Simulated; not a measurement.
The seaborgium ion Sg3+, 103 electrons, occupied as [Rn] 5f14 6d3.

Calculated with a radial shooting solver on a logarithmic mesh with Libxc functionals: scalar-relativistic Kohn-Sham, AM05, spin-polarised, spherical densities, finite nucleus; open shells are filled with parallel spins first (spin-orbit coupling, left out, can overturn this in heavy ions); Fermi nuclear charge, rms radius 5.97 fm (estimated from 0.836 A^(1/3) + 0.57 fm).

Energy parts (eV):
| part | energy |
|---|---|
| total | -1100283.42 |
| kinetic | 1393417.37 |
| electron-nucleus | -2873864.17 |
| Hartree | 396376.62 |
| exchange-correlation | -16213.24 |

Orbitals (lengths in bohr, moments of r in powers of bohr; <r^-3> diverges for s and p1/2):
\begin{tabular}{lrrrrr}
orbital & occ. & eigenvalue (eV) & <1/r> & <r^-3> & <r^4> \\ \hline
1s up & 1 & -165617.6 & 163.1 & - & 8.814e-08 \\
1s down & 1 & -165617.6 & 163.1 & - & 8.814e-08 \\
2s up & 1 & -32852.25 & 38.53 & - & 0.00001114 \\
2s down & 1 & -32852.17 & 38.53 & - & 0.00001114 \\
2p up & 3 & -25623.81 & 29.08 & 89130 & 0.00001217 \\
2p down & 3 & -25623.75 & 29.08 & 89130 & 0.00001217 \\
3s up & 1 & -8680.546 & 13.92 & - & 0.0003934 \\
3s down & 1 & -8680.519 & 13.92 & - & 0.0003934 \\
3p up & 3 & -6734.210 & 11.34 & 22900 & 0.0005385 \\
3p down & 3 & -6734.183 & 11.34 & 22900 & 0.0005385 \\
3d up & 5 & -5407.636 & 10.31 & 2178 & 0.0004272 \\
3d down & 5 & -5407.587 & 10.31 & 2178 & 0.0004272 \\
4s up & 1 & -2413.909 & 6.107 & - & 0.007458 \\
4s down & 1 & -2413.852 & 6.107 & - & 0.007458 \\
4p up & 3 & -1782.272 & 5.112 & 6475 & 0.01141 \\
4p down & 3 & -1782.216 & 5.112 & 6475 & 0.01141 \\
4d up & 5 & -1277.021 & 4.595 & 576.0 & 0.01390 \\
4d down & 5 & -1276.956 & 4.595 & 576.0 & 0.01390 \\
4f up & 7 & -786.0608 & 4.249 & 134.5 & 0.01324 \\
4f down & 7 & -786.0006 & 4.249 & 134.5 & 0.01323 \\
5s up & 1 & -606.7893 & 2.869 & - & 0.1137 \\
5s down & 1 & -606.6606 & 2.869 & - & 0.1137 \\
5p up & 3 & -399.7346 & 2.392 & 1769 & 0.2007 \\
5p down & 3 & -399.6245 & 2.392 & 1768 & 0.2007 \\
5d up & 5 & -221.0778 & 2.024 & 135.0 & 0.3667 \\
5d down & 5 & -220.9645 & 2.024 & 135.0 & 0.3656 \\
5f up & 7 & -57.7980 & 1.520 & 19.75 & 1.441 \\
5f down & 7 & -57.4262 & 1.528 & 19.94 & 1.373 \\
6s up & 1 & -118.9475 & 1.243 & - & 2.419 \\
6s down & 1 & -118.2257 & 1.250 & - & 2.361 \\
6p up & 3 & -68.7127 & 0.9537 & 295.9 & 6.335 \\
6p down & 3 & -67.2160 & 0.9649 & 304.8 & 6.096 \\
6d up & 3 & -30.0753 & 0.6412 & 12.26 & 30.32 \\
6d down & 0 & -27.7854 & 0.6424 & 12.53 & 32.55 \\
7s up & 0 & -30.6354 & 0.5031 & - & 70.02 \\
7s down & 0 & -28.5042 & 0.4883 & - & 79.37 \\
7p up & 0 & -20.3857 & 0.3881 & 49.45 & 196.3 \\
\end{tabular}

The highest occupied level is 6d up at -30.075 eV. The configuration is held as typed, so some empty levels lie below it. The electron density at the nucleus is 2.334e+07 e/bohr^3 (large components only). The density falls to 0.001 e/bohr^3 at r = 3.61 bohr.

Cost: the calculation behind this took 0.47 s of wall time on one thread (processor not recorded).
